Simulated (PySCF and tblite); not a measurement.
Values are calculated unless marked as measured or tabulated.
C₆H₇F, numbered as in [CH:1]#[C:2]/[CH:3]=[C:4](\[F:5])[CH2:6][CH3:7].

The ensemble was built from 60 distance-geometry starts (ETKDG, MMFF94s, GFN2-xTB) and rests on GFN2-xTB geometries. Free energies are B3LYP-D3(BJ)/def2-SVP (IEF-PCM, dimethylsulfoxide) single points with GFN2-xTB rigid-rotor and vibrational terms (modes under about 100 cm⁻¹ blended into free rotors). Symmetry numbers and mirror images are counted. Conformers within 2.5 kcal/mol (GFN2-xTB free energy) were kept, 5 at most. GIAO shieldings: B97-2/pcSseg-1 (IEF-PCM, dimethylsulfoxide). Shifts are against TMS (¹H), TMS (¹³C) at the same level. (PySCF 2.14, tblite 0.8.)

Torsions listed: F5–C4–C6–C7. Of a mirror pair one member is shown.

```json
{"conformer": "1", "shape": "71°", "symmetry": "C1 (pair)", "E(GFN2) kcal/mol": "0.00", "E(DFT) kcal/mol": "0.37"}
{"conformer": "2", "shape": "180°", "symmetry": "Cs", "E(GFN2) kcal/mol": "0.03", "E(DFT) kcal/mol": "0.00"}
```

How much do the weights at 298.15 K and the averaged shift of C7 depend on how the conformers are weighted?


| weighting | 1 (%) | 2 (%) | δ (ppm) | rms dipole (D) |
| --- | --- | --- | --- | --- |
| DFT energy with thermal terms, symmetry and mirror images (full scheme) | 54 | 46 | 14.2 | 2.56 |
| DFT energy with symmetry and mirror images | 52 | 48 | 14.1 | 2.56 |
| bare DFT energy | 35 | 65 | 13.2 | 2.58 |
| GFN2-xTB energy with symmetry and mirror images | 68 | 32 | 14.9 | 2.54 |
| GFN2-xTB free energy | 70 | 30 | 15.0 | 2.53 |
| leading conformer alone | 100 | 0 | 16.6 | 2.49 |
| equal weights | 50 | 50 | 14.0 | 2.56 |

The largest departure from the full scheme, 2.4 ppm, comes with: leading conformer alone.

Cost: the calculation behind this (14 atoms in its input) took 82 s of wall time on one thread of Intel Xeon 6975P-C. The host was shared with other jobs.
